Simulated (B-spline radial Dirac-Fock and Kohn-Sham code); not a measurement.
Compton profile of Es²⁵⁺

System: einsteinium as Es²⁵⁺, configuration [Xe] 4f14 5d6.

Model: the impulse approximation on Dirac-Fock densities. Program: an atomic code on a B-spline grid. pz is in atomic units of momentum; subshell profiles are per electron, for a selection of subshells; open shells are spread over both j values by their weights.

| pz | J total | J 3p3/2 | J 4p3/2 | J 5s1/2 | J 5d5/2 |
| --- | --- | --- | --- | --- | --- |
| 0 | 4.185 | 0.0345 | 0.0708 | 0.188 | 0.108 |
| 0.4 | 4.170 | 0.0345 | 0.0708 | 0.182 | 0.108 |
| 0.5 | 4.162 | 0.0345 | 0.0708 | 0.179 | 0.108 |
| 0.6 | 4.152 | 0.0345 | 0.0708 | 0.175 | 0.108 |
| 0.8 | 4.125 | 0.0345 | 0.0707 | 0.165 | 0.108 |
| 1 | 4.091 | 0.0345 | 0.0707 | 0.153 | 0.108 |
| 1.2 | 4.047 | 0.0345 | 0.0706 | 0.140 | 0.108 |
| 1.4 | 3.995 | 0.0345 | 0.0705 | 0.126 | 0.108 |
| 1.6 | 3.933 | 0.0345 | 0.0702 | 0.112 | 0.107 |
| 1.8 | 3.861 | 0.0345 | 0.0699 | 0.0982 | 0.106 |
| 2 | 3.781 | 0.0345 | 0.0695 | 0.0849 | 0.105 |
| 2.5 | 3.545 | 0.0344 | 0.0679 | 0.0568 | 0.0978 |
| 3 | 3.275 | 0.0344 | 0.0653 | 0.0381 | 0.0865 |
| 4 | 2.737 | 0.0340 | 0.0572 | 0.0245 | 0.0550 |
| 5 | 2.318 | 0.0333 | 0.0460 | 0.0237 | 0.0269 |
| 7 | 1.789 | 0.0307 | 0.0231 | 0.0147 | 0.00771 |
| 10 | 1.179 | 0.0240 | 0.00704 | 0.00363 | 0.00619 |
| 15 | 0.5971 | 0.0111 | 0.00525 | 0.00242 | 0.00114 |
| 20 | 0.3464 | 0.00388 | 0.00262 | 0.000607 | 0.000558 |
| 30 | 0.1426 | 0.00152 | 0.000412 | 0.000297 | 0.000339 |
| 40 | 0.06992 | 0.00134 | 0.000365 | 0.000127 | 0.000107 |
| 60 | 0.02338 | 0.000464 | 0.000141 | 1.20e-05 | 9.37e-06 |
| 100 | 0.005791 | 4.05e-05 | 1.23e-05 | 7.74e-06 | < 1e-6 |

J(0) = 4.185. The 5p3/2 subshell gives the largest part, 13 %.

Mean momentum ⟨p⟩ by subshell (a.u.): 1s1/2 129, 2s1/2 45.8, 2p1/2 59.0, 2p3/2 45.1, 3s1/2 22.4, 3p1/2 26.6, 3p3/2 22.4, 3d3/2 26.9, 3d5/2 25.7, 4s1/2 12.1, 4p1/2 13.6, 4p3/2 12.0, 4d3/2 13.5, 4d5/2 13.0, 4f5/2 14.4, 4f7/2 14.2, 5s1/2 6.61, 5p1/2 7.19, 5p3/2 6.52, 5d3/2 7.00, 5d5/2 6.81.

Values without a named source are computed, but for edge energies of neutral atoms, which are taken from tables.
